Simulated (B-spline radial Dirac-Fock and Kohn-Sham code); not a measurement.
**The O-like isoelectronic sequence (8 electrons), Z = 81 to 93**

Level of theory: Dirac-Fock ΔSCF + Breit + QED; a radial finite-basis atomic code. Binding energies in eV, tabulated ground configurations ([He] 2s2 2p4 throughout). The model has no electron correlation.

| ion | 1s | 2s | outermost level | NIST ionisation energy |
| --- | --- | --- | --- | --- |
| Tl⁷³⁺ | 93474.7 | 22432.7 | 20562.1 (2p) | 19840 ± 90 |
| Pb⁷⁴⁺ | 96126.5 | 23106.8 | 21141.4 (2p) | 20380 ± 90 |
| Bi⁷⁵⁺ | 98828.8 | 23795.0 | 21730.5 (2p) | 20920 ± 100 |
| Po⁷⁶⁺ | 101582.1 | 24497.6 | 22329.4 (2p) | 21470 ± 110 |
| At⁷⁷⁺ | 104389.4 | 25215.3 | 22938.2 (2p) | 22030 ± 120 |
| Rn⁷⁸⁺ | 107245.7 | 25947.4 | 23557.1 (2p) | 22600 ± 120 |
| Fr⁷⁹⁺ | 110160.3 | 26695.6 | 24186.2 (2p) | 23170 ± 140 |
| Ra⁸⁰⁺ | 113130.1 | 27459.6 | 24825.7 (2p) | 23750 ± 150 |
| Ac⁸¹⁺ | 116159.5 | 28240.3 | 25475.8 (2p) | 24340 ± 160 |
| Th⁸²⁺ | 119241.0 | 29036.7 | 26136.4 (2p) | 24940 ± 170 |
| Pa⁸³⁺ | ? | ? | ? | ? |
| U⁸⁴⁺ | 125589.1 | 30682.1 | 27490.5 (2p) | 26150 ± 200 |
| Np⁸⁵⁺ | 128863.4 | 31533.1 | 28184.3 (2p) | 26770 ± 220 |

**Question.** Fill in the row of Pa⁸³⁺.

**Answer.** 1s 122390.0, 2s 29851.6, outermost 26808.0 (2p), NIST 25540 ± 190 eV.

NIST's values are for the lowest levels; a dash marks a value that is missing or belongs to another shell. Their kind here: theoretical. Where a p, d or f shell is open in either ion the computed value averages over both j values and all terms, while the table refers to the lowest levels; that difference holds spin-orbit splitting (largest in heavy or highly charged ions), term energies where several electrons share open shells, and correlation, and it can reach 10 % or more.
